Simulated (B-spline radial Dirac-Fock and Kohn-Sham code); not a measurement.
# Relativistic shifts of the levels of No⁴⁷⁺

System: No⁴⁷⁺ in the configuration [Kr] 4d10 4f9.

Both columns are ΔSCF binding energies of the configuration average from a B-spline atomic structure program: non-relativistic Hartree-Fock with a point nucleus, and Dirac-Fock with a finite nucleus and the Coulomb interaction alone, averaged over the two j levels with weights 2j+1.

```
shell  Hartree-Fock (eV)  Dirac-Fock (eV)  shift (eV)  shift (%)
   1s           127145.6         152336.6   +25191.06     +19.81
   2s            24306.7          31437.7    +7131.00     +29.34
   2p            23632.4          26144.7    +2512.32     +10.63
   3s             7812.4           9721.3    +1908.97     +24.44
   3p             7479.7           8241.0     +761.22     +10.18
   3d             6868.4           6872.6       +4.20      +0.06
   4s             3369.4           3973.4     +604.00     +17.93
   4p             3208.3           3458.6     +250.23      +7.80
   4d             2911.8           2932.9      +21.16      +0.73
   4f             2523.4           2490.5      -32.88      -1.30
```

Relativity binds 1s, 2s, 2p, 3s, 3p, 3d, 4s, 4p, 4d more strongly, among those listed most of all 2s in relative terms, and 4f more weakly, because the contracted s and p shells screen the nucleus better.

Values without a named source are computed, but for edge energies of neutral atoms, which are taken from tables.
